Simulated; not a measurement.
The numbers below are computed, except where a source is named.
Species: the sulfur ion S7+. Configuration: [He] 2s2 2p5 (the NIST ground configuration).

Code: a radial shooting solver on a logarithmic mesh with Libxc functionals. Model: Dirac Kohn-Sham, BLYP, spin-unpolarised, spherical densities, point nucleus; open shells fill j = l - 1/2 first.

Energy parts (hartree):
part                      energy
total                 -378.70925
kinetic                380.64617
electron-nucleus      -850.23425
Hartree                112.38649
exchange-correlation   -21.50766

Orbitals (lengths in bohr, moments of r in powers of bohr; <r^-3> diverges for s and p1/2):
orbital  occ.  eigenvalue (hartree)      <r^4>  <r^-3>
1s1/2       2             -94.74735  0.0004096       -
2s1/2       2             -13.22201     0.1133       -
2p1/2       2             -11.33623    0.09661       -
2p3/2       3             -11.28482    0.09818   88.56

The highest occupied level is 2p3/2 at -307.08 eV. For comparison, the ionisation energy in NIST's Atomic Spectra Database is 328.79 eV (measured). In exact Kohn-Sham theory the highest level is minus the ionisation energy, but local and semilocal functionals leave it too shallow, through self-interaction and a potential that decays too fast; potentials with the right tail come closer.

Beside tabulated values, note that spin-unpolarised runs miss the spin-polarisation part of the exchange energy of open shells.

The run behind this needed 0.06 s on one thread (processor not recorded).
